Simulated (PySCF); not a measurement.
C$_{4}$H$_{9}$O$_{2}$Si, charge +1, singlet, geometry from GFN2-xTB (a state made from the parent by changing its charge), with bond 8-1 at 1.8 times its length.

Here is a job for PySCF.
```python
from pyscf import gto, scf, mcscf, mrpt
import numpy

mol = gto.Mole()
mol.atom = '''
    C    -2.79271159   -0.69444662    0.03638591
    C    -1.54641956   -1.15417692    0.14272447
    Si   -0.01862376   -0.10990661    0.01661561
    O     1.47551872   -0.57044977    0.13089995
    C     2.33945546   -1.67656822    0.33381650
    O    -0.29432980    1.40526607   -0.23259673
    C     0.30495471    2.67814046   -0.42241790
    H    -3.19613398    1.17715527   -0.27283769
    H    -3.63764218   -1.35941364    0.12032521
    H    -1.38961284   -2.21420744    0.31630634
    H     2.16623755   -2.11345041    1.31634769
    H     3.36008961   -1.30014330    0.27455511
    H     2.17993837   -2.42738348   -0.43877221
    H     1.38825411    2.62495077   -0.34080594
    H     0.02298077    3.03694886   -1.41202133
    H    -0.09386303    3.34983641    0.33737172
'''
mol.basis = 'sto-3g'
mol.charge = 1
mol.verbose = 4
mol.build()

mf = scf.RHF(mol)
mf.kernel()
mc = mcscf.CASCI(mf, 4, 6)
mc.fix_spin_(ss=0.0)
mc.kernel()
occ = numpy.linalg.eigvalsh(mc.fcisolver.make_rdm1(mc.ci, mc.ncas, mc.nelecas))[::-1]
ss = mc.fcisolver.spin_square(mc.ci, mc.ncas, mc.nelecas)[0]
print('natural occupations', occ.round(4), ' <S^2>', round(ss, 4))
e2 = mrpt.NEVPT(mc).kernel()
print('E(NEVPT2) = %.10f' % (mc.e_tot + e2))
```

Question: Give the number of basis functions at the level CASCI(6,4)+NEVPT2/STO-3G (PySCF).

Answer: 48

Question: Estimate the total energy that CASCI(6,4)+NEVPT2/STO-3G returns for this input.

Answer: -588.1404 Eh

Question: Estimate the SCF-reference HOMO-LUMO gap that CASCI(6,4)+NEVPT2/STO-3G returns for this input.

Answer: 13.37 eV

Question: Give the NEVPT2 correction at the level CASCI(6,4)+NEVPT2/STO-3G.

Answer: -0.3729 Eh

Question: Estimate the SCF-reference HOMO energy that CASCI(6,4)+NEVPT2/STO-3G returns for this input.

Answer: -13.20 eV

Question: Give the nuclear repulsion energy at the level CASCI(6,4)+NEVPT2/STO-3G.

Answer: 369.4939 Eh
